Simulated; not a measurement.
Results of a calculation; reference values are marked as such.
Initial-state core-level shifts of neutral rutherfordium when its valence configuration changes from [Rn] 5f14 6d2 7s2. Level of theory: Dirac Kohn-Sham, PBEsol, spin-unpolarised, spherical densities, point nucleus; open shells fill j = l - 1/2 first (a radial shooting solver on a logarithmic mesh with Libxc functionals). Shifts are changes of the shell-averaged eigenvalues in eV (positive: less bound).

\begin{tabular}{lrrrr}
valence & 2s & 2p & 3p & 6p \\ \hline
5f14 6d2 7s1 7p1 & -1.206 & -1.205 & -1.205 & -1.190 \\
5f13 6d3 7s2 & -6.027 & -6.012 & -6.507 & -2.705 \\
5f14 6d3 7s1 & +0.859 & +0.859 & +0.846 & +0.818 \\
5f13.5 6d2.5 7s2 & -2.991 & -2.984 & -3.223 & -1.374 \\
5f13 6d3 7s1 7p1 & -7.225 & -7.209 & -7.707 & -3.887 \\
5f14 6d1 7s2 7p1 & -2.419 & -2.418 & -2.397 & -2.318 \\
5f14 7s2 7p2 & -5.097 & -5.096 & -5.043 & -4.823 \\
5f14 7s1 7p3 & -7.193 & -7.191 & -7.128 & -6.847 \\
5f14 6d1 7s1.5 7p1.5 & -3.024 & -3.023 & -3.001 & -2.907 \\
\end{tabular}

Cost: 10 timed runs behind this took 0.23 to 0.25 s of wall time each (median 0.24 s), on one thread (processor not recorded).
